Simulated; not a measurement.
Results of a calculation; reference values are marked as such.
All-electron atom: Hs IV in [Rn] 5f14 6d4 7f1 (not the ground configuration).

Level of theory: Dirac Kohn-Sham, PBE, spin-unpolarised, spherical densities, point nucleus; open shells fill j = l - 1/2 first (a radial shooting solver on a logarithmic mesh with Libxc functionals).

Energy parts (hartree):
part                        energy
total                  -42961.9540
kinetic                 60010.4045
electron-nucleus      -117667.9490
Hartree                 15349.0893
exchange-correlation     -653.4988

Orbitals (lengths in bohr, moments of r in powers of bohr):
orbital	occ.	eigenvalue (hartree)	<1/r>	<r^2>
1s1/2	2	-6414.010	173.9	0.0001581
2s1/2	2	-1281.401	45.85	0.002267
2p1/2	2	-1239.901	45.50	0.001494
2p3/2	4	-914.0424	27.52	0.002648
3s1/2	2	-340.3488	16.13	0.01492
3p1/2	2	-321.9056	15.95	0.01317
3p3/2	4	-243.7357	11.16	0.01917
3d3/2	4	-217.2870	11.06	0.01409
3d5/2	6	-203.3924	10.30	0.01562
4s1/2	2	-95.93041	6.859	0.06739
4p1/2	2	-87.33557	6.716	0.06600
4p3/2	4	-65.39828	5.086	0.09056
4d3/2	4	-52.68318	4.917	0.08660
4d5/2	6	-49.02438	4.647	0.09371
4f5/2	6	-32.29913	4.427	0.08152
4f7/2	8	-31.23996	4.326	0.08468
5s1/2	2	-24.79442	3.144	0.2653
5p1/2	2	-21.10913	3.019	0.2787
5p3/2	4	-15.03172	2.387	0.3809
5d3/2	4	-9.85171	2.177	0.4396
5d5/2	6	-8.97920	2.066	0.4777
6s1/2	2	-5.20821	1.357	1.166
6p1/2	2	-3.97960	1.235	1.372
5f5/2	6	-3.00752	1.650	0.7354
5f7/2	8	-2.84224	1.606	0.7741
6p3/2	4	-2.83576	0.9712	2.012
6d3/2	4	-1.48815	0.7380	3.381
6d5/2	0	-1.39294	0.6972	3.738
7f5/2	1	-0.31141	0.1887	55.88
7f7/2	0	-0.30938	0.1878	56.49

The highest occupied level is 7f5/2 at -8.474 eV. The configuration is held as typed, so some empty levels lie below it. The density falls to 0.001 e/bohr^3 at r = 3.47 bohr. Summed over all electrons, <r^2> = 103.4 bohr^2, which gives a Langevin (diamagnetic) susceptibility term of -81.9 x 10^-6 cm^3/mol.

Run time: the calculation behind this took 0.13 s of wall time on one thread (processor not recorded).
